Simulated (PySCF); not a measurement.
H₃Si₂, charge +1, singlet, at a GFN2-xTB geometry (a state made from the parent by changing its charge); DF-TPSS/6-31G** (PySCF).

PySCF was given this input:
```python
from pyscf import gto, scf, dft

mol = gto.M(
    atom='''
Si    1.08973843   -0.57099265    0.15543880
Si   -0.96008937    0.45684283   -0.11017245
H     1.98893461    0.44226541   -0.48189672
H    -1.79656936    1.60018563   -0.54775697
H    -2.00745197   -0.44435350    0.39592494
''',
    basis='6-31g**',
    charge=1,
    verbose=4,
)

mf = dft.RKS(mol)
mf.xc = 'tpss'
mf = mf.density_fit(auxbasis='def2-universal-jkfit')
mf.kernel()
mf.analyze()
```

The log (banner, timings and long lists left out):

```
PySCF version 2.14.0

[INPUT] verbose = 4
[INPUT] num. atoms = 5
[INPUT] num. electrons = 30
[INPUT] charge = 1
[INPUT] spin (= nelec alpha-beta = 2S) = 0
[INPUT] symmetry False subgroup None
[INPUT] Mole.unit = angstrom
[INPUT] Symbol           X                Y                Z      unit          X                Y                Z       unit  Magmom
[INPUT]  1 Si     1.089738430000  -0.570992650000   0.155438800000 AA    2.059307180114  -1.079019727640   0.293736761131 Bohr   0.0
[INPUT]  2 Si    -0.960089370000   0.456842830000  -0.110172450000 AA   -1.814305964406   0.863307830671  -0.208195756972 Bohr   0.0
[INPUT]  3 H      1.988934610000   0.442265410000  -0.481896720000 AA    3.758541692569   0.835760499268  -0.910652821126 Bohr   0.0
[INPUT]  4 H     -1.796569360000   1.600185630000  -0.547756970000 AA   -3.395024054185   3.023912589165  -1.035110656122 Bohr   0.0
[INPUT]  5 H     -2.007451970000  -0.444353500000   0.395924940000 AA   -3.793534431519  -0.839706417492   0.748189702485 Bohr   0.0

nuclear repulsion = 67.2931003205301
number of shells = 25
number of NR pGTOs = 123
number of NR cGTOs = 51
basis = 6-31g**
ecp = {}

******** <class 'pyscf.df.df_jk.DFRKS'> ********
method = DFRKS
initial guess = minao
damping factor = 0
level_shift factor = 0
DIIS = <class 'pyscf.scf.diis.CDIIS'>
diis_start_cycle = 1
diis_space = 8
diis_damp = 0
SCF conv_tol = 1e-09
SCF conv_tol_grad = None
SCF max_cycles = 50
direct_scf = False
XC library pyscf.dft.libxc version 7.1.2
    S. Lehtola, C. Steigemann, M. J. T. Oliveira, and M. A. L. Marques,  SoftwareX 7, 1–5 (2018)
XC functionals = tpss
    J. Tao, J. P. Perdew, V. N. Staroverov, and G. E. Scuseria,  Phys. Rev. Lett. 91, 146401 (2003)
    J. P. Perdew, J. Tao, V. N. Staroverov, and G. E. Scuseria,  J. Chem. Phys. 120, 6898 (2004)
    J. Tao, J. P. Perdew, V. N. Staroverov, and G. E. Scuseria,  Phys. Rev. Lett. 91, 146401 (2003)
    J. P. Perdew, J. Tao, V. N. Staroverov, and G. E. Scuseria,  J. Chem. Phys. 120, 6898 (2004)
radial grids:
    Treutler-Ahlrichs [JCP 102, 346 (1995); DOI:10.1063/1.469408] (M4) radial grids

becke partition: Becke, JCP 88, 2547 (1988); DOI:10.1063/1.454033
pruning grids: <function nwchem_prune>
grids dens level: 3
symmetrized grids: False
atomic radii adjust function: <function treutler_atomic_radii_adjust>
small_rho_cutoff = 0
Set gradient conv threshold to 3.16228e-05
Initial guess from minao.
tot grids = 67784
init E= -580.566220428702
  HOMO = -0.23232760667737  LUMO = -0.196445396667151  gap/eV = 0.97640
cycle= 1 E= -580.348833458892  delta_E= 0.217  |g|= 0.253  |ddm|= 2.02
  HOMO = -0.462325841797086  LUMO = -0.45361372105595  gap/eV = 0.23707
cycle= 2 E= -580.063348477209  delta_E= 0.285  |g|= 0.623  |ddm|= 2.17
  HOMO = -0.47116754729794  LUMO = -0.432628201425766  gap/eV = 1.04871
cycle= 3 E= -580.359386326217  delta_E= -0.296  |g|= 0.174  |ddm|= 2.11
  HOMO = -0.433506836452224  LUMO = -0.414741464090132  gap/eV = 0.51063
cycle= 4 E= -580.377760601461  delta_E= -0.0184  |g|= 0.0259  |ddm|= 0.486
  HOMO = -0.429949791103238  LUMO = -0.414920141329193  gap/eV = 0.40898
cycle= 5 E= -580.377907856658  delta_E= -0.000147  |g|= 0.0161  |ddm|= 0.0761
  HOMO = -0.429652749571264  LUMO = -0.415729323502825  gap/eV = 0.37888
cycle= 6 E= -580.378044558925  delta_E= -0.000137  |g|= 0.00598  |ddm|= 0.0719
  HOMO = -0.429847344138905  LUMO = -0.415919047584923  gap/eV = 0.37901
cycle= 7 E= -580.378068273744  delta_E= -2.37e-05  |g|= 0.00281  |ddm|= 0.0448
  HOMO = -0.429928150643768  LUMO = -0.415985922977795  gap/eV = 0.37939
cycle= 8 E= -580.378075360756  delta_E= -7.09e-06  |g|= 0.000356  |ddm|= 0.0165
  HOMO = -0.429929649445547  LUMO = -0.415982574014531  gap/eV = 0.37952
cycle= 9 E= -580.378075452988  delta_E= -9.22e-08  |g|= 7.6e-05  |ddm|= 0.00154
  HOMO = -0.429922837809479  LUMO = -0.415983428990561  gap/eV = 0.37931
cycle= 10 E= -580.378075456601  delta_E= -3.61e-09  |g|= 1.16e-05  |ddm|= 0.000226
  HOMO = -0.429922737396025  LUMO = -0.41598267509723  gap/eV = 0.37933
cycle= 11 E= -580.378075456705  delta_E= -1.04e-10  |g|= 2.9e-06  |ddm|= 5.51e-05
  HOMO = -0.429922968365942  LUMO = -0.415983123179999  gap/eV = 0.37932
Extra cycle  E= -580.3780754567  delta_E= 4.66e-12  |g|= 3.76e-06  |ddm|= 1.58e-05
converged SCF energy = -580.3780754567
**** SCF Summaries ****
Total Energy =                        -580.378075456700458
Nuclear Repulsion Energy =              67.293100320530129
One-electron Energy =                 -930.144975794268930
Two-electron Energy =                  282.473800017038343
Two-electron Coulomb Energy =          325.151210628463559
DFT Exchange-Correlation Energy =      -42.677410611425188
HOMO-LUMO gap [eV] =                     0.379322508413738
**** MO energy ****
MO #1   energy= -65.9570207882154  occ= 2
MO #2   energy= -65.9273500378835  occ= 2
MO #3   energy= -5.39416901977414  occ= 2
MO #4   energy= -5.36066116506728  occ= 2
MO #5   energy= -3.77833919906283  occ= 2
MO #6   energy= -3.76418419581673  occ= 2
MO #7   energy= -3.76301592220196  occ= 2
MO #8   energy= -3.74247608787385  occ= 2
MO #9   energy= -3.73444090070546  occ= 2
MO #10  energy= -3.72836318230045  occ= 2
MO #11  energy= -0.750976239983965 occ= 2
MO #12  energy= -0.660462690327899 occ= 2
MO #13  energy= -0.554117475581297 occ= 2
MO #14  energy= -0.512942186742211 occ= 2
MO #15  energy= -0.429922968365942 occ= 2
MO #16  energy= -0.415983123179999 occ= 0
MO #17  energy= -0.314062850695742 occ= 0
MO #18  energy= -0.255516817349897 occ= 0
MO #19  energy= -0.173261404479902 occ= 0
MO #20  energy= -0.137127018034893 occ= 0
MO #21  energy= -0.0972561185579068 occ= 0
MO #22  energy= -0.0316693922699187 occ= 0
MO #23  energy= -0.00590386988922376 occ= 0
 ** Mulliken pop on meta-lowdin orthogonal AOs  **
 ** Mulliken pop  **
 ** Mulliken atomic charges  **
charge of    0Si =      0.39423
charge of    1Si =      0.66725
charge of    2H =     -0.03347
charge of    3H =     -0.00169
charge of    4H =     -0.02632

WARN: System has nonzero charge 1; the dipole moment is origin-dependent.
Location of origin: [0. 0. 0.]

Dipole moment(X, Y, Z, Debye): -0.86235,  1.07697, -0.44530
```
